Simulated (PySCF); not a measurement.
Species: 2,6-lutidine, C₇H₉N.
Bonds: C1–C2, C2–C3 (aromatic), C3–C4 (aromatic), C4–C5 (aromatic), C5–C6 (aromatic), C6–C7, C6–N8 (aromatic), C2–N8 (aromatic). Hydrogens: H9, H10, H11 on C1; H12 on C3; H13 on C4; H14 on C5; H15, H16, H17 on C7.

Structure optimised with GFN2-xTB, isolated species.

**Question.** List the bond lengths and angles at this level.

**Answer.** 
```
                  bond  length (pm)     order
          C1–C2, C6–C7        149.8    single
          C2–C3, C5–C6        139.2  aromatic
          C3–C4, C4–C5        138.4  aromatic
          C2–N8, C6–N8        132.5  aromatic
C1–H9 and 5 like bonds        108.8    single
        C3–H12, C5–H14        108.0    single
                C4–H13        108.1    single
```

Bonds in one row agree within 1 pm and their mean is given. Orders are formal, as drawn. A selection of angles:
```
    angle  degrees
 C2–C1–H9    110.3
H9–C1–H10    108.1
H9–C1–H11    109.3
 C1–C2–C3    121.3
 C1–C2–N8    116.7
 C3–C2–N8    122.1
 C2–C3–C4    118.6
C2–C3–H12    120.3
C4–C3–H12    121.1
 C3–C4–C5    119.0
C3–C4–H13    120.5
 C2–N8–C6    119.7
```

The 8 heavy atoms lie in one plane (0.000 Å rms). The 6-membered ring C2–C3–C4–C5–C6–N8 has internal angles of 118.6° to 122.1°; it is planar, 0.00 Å rms from its mean plane, widest ring torsion 0°. N8 (pyridine-type nitrogen) is bent (angle 119.7°). The C–C distances run from 1.384 Å (C4–C5, aromatic) to 1.498 Å (C1–C2, drawn single), a spread of 0.114 Å.

Point group: C2v (every atom within 0.08 Å of its image). Whether it is a minimum is left open (no frequencies).

All values are computed, not measured.

The B3LYP/pcJ-1 indirect spin-spin coupling run behind this (17 atoms in its input) took 90 s on one thread (processor not recorded).
